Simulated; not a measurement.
Question: The table gives one normalised radial function P(r) = r R(r) of Cf3+ in [Rn] 5f8.5 7s0.5 (r in bohr). All-electron calculation, scalar-relativistic Kohn-Sham, PBE, spin-polarised, spherical densities, point nucleus; open shells are filled with parallel spins first (spin-orbit coupling, left out, can overturn this in heavy ions). Program: a radial shooting solver on a logarithmic mesh with Libxc functionals.

| r | P |
|---|---|
| 0.00178 | 0.1161 |
| 0.002831 | 0.1384 |
| 0.004502 | 0.1479 |
| 0.007218 | 0.1247 |
| 0.01148 | 0.0455 |
| 0.01826 | -0.0923 |
| 0.02927 | -0.2127 |
| 0.04655 | -0.1282 |
| 0.07404 | 0.1975 |
| 0.1187 | 0.2322 |
| 0.1888 | -0.3251 |
| 0.3002 | -0.1349 |
| 0.4813 | 0.6080 |
| 0.7655 | -0.3288 |
| 1.218 | -1.0761 |
| 1.952 | -0.4633 |
| 3.104 | -0.0503 |
| 4.937 | -0.0009 |
| 7.915 | 0.0000 |

Which n and l does it have? It may be an empty orbital.

Answer: n = 6, l = 0: the number of nodes gives n - l - 1 = 5, the rise at small r (about r^(l+1), flatter next to the nucleus through relativity) gives l, and the extent must fit the shell. The curve is that of 6s up; the table hardly tells the two spins apart. 6s up: eigenvalue -88.974 eV, 5 radial nodes at r = 0.0136, 0.0570, 0.147, 0.321, 0.687 bohr, <r> = 1.27 bohr, 90 % of the charge inside 1.80 bohr.

The run behind this took 0.35 s of wall time on one thread (processor not recorded).
